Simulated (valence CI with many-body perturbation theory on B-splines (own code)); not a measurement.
## Md86+: electric-dipole lines

Calculated by valence CI with perturbative core correlation (CI+MBPT): five valence electrons over a frozen Dirac-Fock core [Ne], radial functions for each j: 11 s, 11 p, 10 d, 8 f, 5 g, 2 h, with the one-electron correlation potential Σ1 (screened to all orders), the two-electron term Σ2, the three-electron term Σ3, Breit, model QED; selected single and double excitations, second order for the rest, scaled by the run's own slope (own B-spline code, finite nucleus).

The last digits are not significant, and no measured levels were compared; by estimate large intervals hold to a few tenths of a per cent, small ones and those within an open d or f shell to about a per cent. Among the levels kept, up to 3500 cm⁻¹ of a level comes from second order outside the variational space, and about a tenth of that is noise between levels of different J, which matters for small intervals.

Lines 151 to 200 of 596 in falling wavelength, among levels below 4571.4 eV, chosen from the strongest by gf and those to the six lowest levels. Wavelengths and rates use the calculated energies. Electric multipoles are in the length gauge, E1 and E2 with the static RPA response of the core. Weak lines are less certain than strong ones. Lines between different terms over intervals too small for the method are left out, as are lines whose strength nearly cancels. The highest levels of a list are the least certain.

Levels are named by their leading jj configuration (3d3/2^4 stands for four electrons in 3d with j = 3/2), which in mixed levels can hold well under half, so a name can repeat and another be missing. Letters in brackets count levels of one name in rising energy.

| λ vac (nm) | Upper | Lower | A (s⁻¹) | S (a.u.) with core polarisation | S without |
| --- | --- | --- | --- | --- | --- |
| 1.733 | (3s 3p1/2 3p3/2^2 3d5/2) J=3/2 [a] | (3s 3p1/2 3p3/2^3) J=3/2 [a] | 1.42e+12 | 1.46e-02 | 1.47e-02 |
| 1.732 | (3s 3p1/2^2 3d3/2 3d5/2) J=3/2 [b] | (3s 3p1/2^2 3p3/2 3d3/2) J=3/2 [b] | 7.94e+11 | 8.15e-03 | 8.22e-03 |
| 1.731 | (3s 3p1/2^2 3p3/2 3d5/2) J=3/2 [b] | (3s 3p1/2^2 3p3/2^2) J=1/2 | 9.28e+11 | 9.51e-03 | 9.59e-03 |
| 1.731 | (3s 3p1/2 3p3/2^2 3d5/2) J=3/2 [d] | (3s 3p1/2 3p3/2^3) J=3/2 [b] | 1.92e+12 | 1.96e-02 | 1.98e-02 |
| 1.728 | (3s 3p1/2 3p3/2^2 3d5/2) J=5/2 [b] | (3s 3p1/2 3p3/2^3) J=3/2 [a] | 1.39e+12 | 2.12e-02 | 2.14e-02 |
| 1.728 | (3s 3p1/2 3p3/2^2 3d5/2) J=5/2 [d] | (3s 3p1/2 3p3/2^3) J=5/2 | 1.58e+12 | 2.42e-02 | 2.44e-02 |
| 1.727 | (3s^2 3p1/2 3p3/2 3d5/2) J=7/2 [b] | (3s^2 3p1/2 3p3/2^2) J=5/2 | 2.68e+12 | 5.46e-02 | 5.51e-02 |
| 1.726 | (3s^2 3p1/2 3d3/2 3d5/2) J=5/2 [a] | (3s^2 3p1/2 3p3/2 3d3/2) J=3/2 [a] | 1.72e+12 | 2.63e-02 | 2.65e-02 |
| 1.726 | (3s^2 3p3/2 3d3/2 3d5/2) J=5/2 [d] | (3s^2 3p3/2^2 3d3/2) J=3/2 [b] | 1.50e+12 | 2.29e-02 | 2.31e-02 |
| 1.726 | (3s^2 3p3/2 3d3/2 3d5/2) J=3/2 [b] | (3s^2 3p3/2^2 3d3/2) J=1/2 | 3.92e+11 | 3.98e-03 | 4.01e-03 |
| 1.724 | (3s^2 3p1/2 3d3/2 3d5/2) J=5/2 [b] | (3s^2 3p1/2 3p3/2 3d3/2) J=5/2 [a] | 4.12e+11 | 6.25e-03 | 6.31e-03 |
| 1.722 | (3s 3p1/2^2 3d3/2 3d5/2) J=9/2 | (3s 3p1/2^2 3p3/2 3d3/2) J=7/2 | 1.57e+12 | 3.97e-02 | 4.00e-02 |
| 1.722 | (3s 3p1/2^2 3d5/2^2) J=5/2 | (3s 3p1/2^2 3p3/2 3d5/2) J=7/2 [a] | 3.17e+11 | 4.79e-03 | 4.83e-03 |
| 1.722 | (3s^2 3p3/2^2 3d5/2) J=3/2 | (3s^2 3p3/2^3) J=3/2 | 2.69e+12 | 2.71e-02 | 2.73e-02 |
| 1.721 | (3s 3p1/2^2 3d3/2 3d5/2) J=3/2 [a] | (3s 3p1/2^2 3p3/2 3d3/2) J=1/2 [a] | 1.14e+12 | 1.15e-02 | 1.16e-02 |
| 1.721 | (3s^2 3p1/2 3d5/2^2) J=1/2 | (3s^2 3p1/2 3p3/2 3d5/2) J=1/2 | 1.12e+12 | 5.64e-03 | 5.69e-03 |
| 1.720 | (3s^2 3p1/2 3d3/2 3d5/2) J=1/2 | (3s^2 3p1/2 3p3/2 3d3/2) J=1/2 [a] | 1.41e+12 | 7.07e-03 | 7.14e-03 |
| 1.719 | (3s 3p1/2 3p3/2^2 3d5/2) J=3/2 [d] | (3s 3p1/2 3p3/2^3) J=1/2 | 3.33e+11 | 3.34e-03 | 3.37e-03 |
| 1.718 | (3s^2 3p3/2 3d3/2 3d5/2) J=5/2 [c] | (3s^2 3p3/2^2 3d3/2) J=3/2 [a] | 2.08e+12 | 3.12e-02 | 3.14e-02 |
| 1.718 | (3s 3p1/2 3p3/2^2 3d5/2) J=7/2 [d] | (3s 3p1/2 3p3/2^3) J=5/2 | 2.63e+11 | 5.26e-03 | 5.30e-03 |
| 1.715 | (3s 3p1/2^2 3d5/2^2) J=1/2 | (3s 3p1/2^2 3p3/2 3d5/2) J=3/2 [b] | 1.89e+12 | 9.41e-03 | 9.49e-03 |
| 1.715 | (3s^2 3p1/2 3d5/2^2) J=9/2 | (3s^2 3p1/2 3p3/2 3d5/2) J=9/2 | 8.52e+11 | 2.12e-02 | 2.14e-02 |
| 1.713 | (3s 3p1/2 3p3/2^2 3d5/2) J=5/2 [f] | (3s 3p1/2 3p3/2^3) J=3/2 [b] | 2.64e+12 | 3.93e-02 | 3.97e-02 |
| 1.712 | (3s^2 3p1/2 3d5/2^2) J=1/2 | (3s^2 3p1/2 3p3/2 3d5/2) J=3/2 [b] | 2.79e+12 | 1.38e-02 | 1.39e-02 |
| 1.711 | (3s 3p1/2 3p3/2^2 3d5/2) J=7/2 [e] | (3s 3p1/2 3p3/2^3) J=5/2 | 2.59e+12 | 5.12e-02 | 5.16e-02 |
| 1.709 | (3s^2 3p3/2 3d3/2 3d5/2) J=7/2 [c] | (3s^2 3p3/2^2 3d3/2) J=5/2 | 2.58e+12 | 5.09e-02 | 5.14e-02 |
| 1.709 | (3s^2 3p1/2 3d5/2^2) J=3/2 | (3s^2 3p1/2 3p3/2 3d5/2) J=5/2 [a] | 4.96e+11 | 4.88e-03 | 4.93e-03 |
| 1.709 | (3s 3p1/2^2 3d3/2 3d5/2) J=3/2 [a] | (3s 3p1/2^2 3p3/2 3d3/2) J=3/2 [a] | 3.86e+11 | 3.81e-03 | 3.84e-03 |
| 1.708 | (3s^2 3p1/2 3d3/2 3d5/2) J=7/2 [b] | (3s^2 3p1/2 3p3/2 3d3/2) J=5/2 [b] | 1.68e+12 | 3.30e-02 | 3.33e-02 |
| 1.706 | (3s 3p1/2^2 3d5/2^2) J=1/2 | (3s 3p1/2^2 3p3/2 3d5/2) J=1/2 | 9.44e+11 | 4.63e-03 | 4.67e-03 |
| 1.706 | (3s^2 3p3/2 3d3/2 3d5/2) J=3/2 [c] | (3s^2 3p3/2^2 3d3/2) J=1/2 | 1.86e+12 | 1.82e-02 | 1.84e-02 |
| 1.705 | (3s^2 3p3/2^2 3d5/2) J=5/2 [b] | (3s^2 3p3/2^3) J=3/2 | 3.76e+12 | 5.52e-02 | 5.57e-02 |
| 1.705 | (3s^2 3p1/2 3p3/2 3d5/2) J=5/2 [b] | (3s^2 3p1/2 3p3/2^2) J=3/2 | 2.66e+12 | 3.91e-02 | 3.94e-02 |
| 1.705 | (3s 3p1/2 3p3/2^2 3d5/2) J=3/2 [b] | (3s 3p1/2 3p3/2^3) J=3/2 [a] | 9.20e+11 | 9.00e-03 | 9.08e-03 |
| 1.702 | (3s 3p1/2 3p3/2^2 3d5/2) J=3/2 [e] | (3s 3p1/2 3p3/2^3) J=1/2 | 2.21e+12 | 2.15e-02 | 2.17e-02 |
| 1.702 | (3s^2 3p1/2 3d5/2^2) J=5/2 | (3s^2 3p1/2 3p3/2 3d5/2) J=5/2 [a] | 1.92e+12 | 2.80e-02 | 2.82e-02 |
| 1.701 | (3s 3p1/2 3p3/2^2 3d5/2) J=5/2 [e] | (3s 3p1/2 3p3/2^3) J=5/2 | 9.28e+11 | 1.35e-02 | 1.36e-02 |
| 1.698 | (3s 3p1/2^2 3d5/2^2) J=5/2 | (3s 3p1/2^2 3p3/2 3d5/2) J=5/2 | 1.90e+12 | 2.75e-02 | 2.78e-02 |
| 1.697 | (3s^2 3p1/2 3d5/2^2) J=3/2 | (3s^2 3p1/2 3p3/2 3d5/2) J=3/2 [a] | 2.18e+12 | 2.11e-02 | 2.12e-02 |
| 1.695 | (3s^2 3p1/2 3p3/2 3d5/2) J=3/2 [b] | (3s^2 3p1/2 3p3/2^2) J=5/2 | 2.33e+11 | 2.24e-03 | 2.26e-03 |
| 1.694 | (3s 3p1/2^2 3d5/2^2) J=3/2 | (3s 3p1/2^2 3p3/2 3d5/2) J=3/2 [a] | 1.23e+12 | 1.18e-02 | 1.19e-02 |
| 1.691 | (3s 3p1/2^2 3d3/2 3d5/2) J=7/2 [b] | (3s 3p1/2^2 3p3/2 3d3/2) J=7/2 | 1.98e+11 | 3.78e-03 | 3.82e-03 |
| 1.691 | (3s^2 3p3/2 3d3/2 3d5/2) J=3/2 [c] | (3s^2 3p3/2^2 3d3/2) J=3/2 [a] | 7.17e+11 | 6.84e-03 | 6.90e-03 |
| 1.689 | (3s 3p1/2^2 3p3/2 3d5/2) J=7/2 [b] | (3s 3p1/2^2 3p3/2^2) J=5/2 | 7.66e+11 | 1.46e-02 | 1.47e-02 |
| 1.689 | (3s 3p1/2 3p3/2^2 3d5/2) J=5/2 [c] | (3s 3p1/2 3p3/2^3) J=3/2 [a] | 1.43e+12 | 2.04e-02 | 2.06e-02 |
| 1.688 | (3s^2 3p3/2 3d3/2 3d5/2) J=5/2 [c] | (3s^2 3p3/2^2 3d3/2) J=5/2 | 7.11e+11 | 1.01e-02 | 1.02e-02 |
| 1.687 | (3s^2 3p1/2 3d5/2^2) J=7/2 | (3s^2 3p1/2 3p3/2 3d5/2) J=7/2 [a] | 9.45e+11 | 1.79e-02 | 1.81e-02 |
| 1.687 | (3s 3p1/2^2 3d5/2^2) J=9/2 | (3s 3p1/2^2 3p3/2 3d5/2) J=9/2 | 8.26e+11 | 1.96e-02 | 1.97e-02 |
| 1.682 | (3s^2 3p3/2 3d3/2 3d5/2) J=9/2 [b] | (3s^2 3p3/2^2 3d3/2) J=7/2 | 2.92e+12 | 6.85e-02 | 6.91e-02 |
| 1.679 | (3s^2 3p3/2 3d3/2 3d5/2) J=5/2 [d] | (3s^2 3p3/2^2 3d3/2) J=3/2 [a] | 2.91e+11 | 4.07e-03 | 4.11e-03 |

The calculation behind this took 2.5 min (wall time) on one thread of Arm Neoverse V1. The host was shared with other jobs, which can slow a run.
